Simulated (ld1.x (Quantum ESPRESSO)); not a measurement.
## Pseudopotential generation for calcium: PAW, PBE, fully relativistic.

```
Element                 : Ca
Generator               : ld1.x (Quantum ESPRESSO) 7.5
Type                    : PAW
Functional              : PBE
Relativity              : fully relativistic
Frozen core             : [Ne]
Valence charge          : 10
Reference configuration : 3s2 3p6 3d0 4s1.75 4p0.25
Partial waves           : 3s (bound): rcut 1.55, rcutus 1.70 bohr; 4s (bound): rcut 1.55, rcutus 1.70 bohr; 3p (bound): rcut 2.05, rcutus 2.25 bohr; 4p (bound): rcut 2.05, rcutus 2.25 bohr; 3d (bound, empty): rcut 2.40, rcutus 3.15 bohr; 3d channel at 0.3 Ry: rcut 2.40, rcutus 3.15 bohr
Local potential         : all-electron potential smoothed inside 2.70 bohr (lloc = -1)
Core correction         : a·sin(br)/r model core, default radius (ld1.x builds one for every PAW set, though the input has nlcc=.false.)
Augmentation charge     : PSQ, radius 1.60 bohr
```

Open shells are filled in proportion to 2j + 1 (rel_dist='average').

All-electron outer shells of the reference configuration (PBE, scalar-relativistic, ld1.x):

| shell | level (eV) | outermost node (bohr) | outermost maximum (bohr) |
| --- | --- | --- | --- |
| 2s | -414.73 | 0.10 | 0.30 |
| 2p | -335.10 | – | 0.25 |
| 3s | -47.44 | 0.45 | 0.99 |
| 3p | -28.36 | 0.42 | 1.04 |
| 4s | -3.94 | 1.43 | 3.38 |
| 3d | -2.23 | – | 1.27 |
| 4p | -1.55 | 1.62 | 4.34 |

Problem. Tests: 3s2 3p6 3d0 4s2 4p0; 3s2 3p6 3d0 4s1 4p0; 3s2 3p6 3d0 4s0 4p0; 3s2 3p6 3d0.5 4s1.5 4p0; 3s2 3p6 3d1 4s0 4p0; 3s2 3p6 3d0 4s0 4p1; 3s2 3p6 3d0 4s1.5 4p0. Which has the largest error in its energy relative to the reference configuration, and how large is it?

Solution. 3s2 3p6 3d1 4s0 4p0, with -6.0 meV (all-electron minus pseudo) on +7.09 eV.

The ghost test of this file was not conclusive.

The run behind this took 2.3 s (wall time) on one thread (processor not recorded).
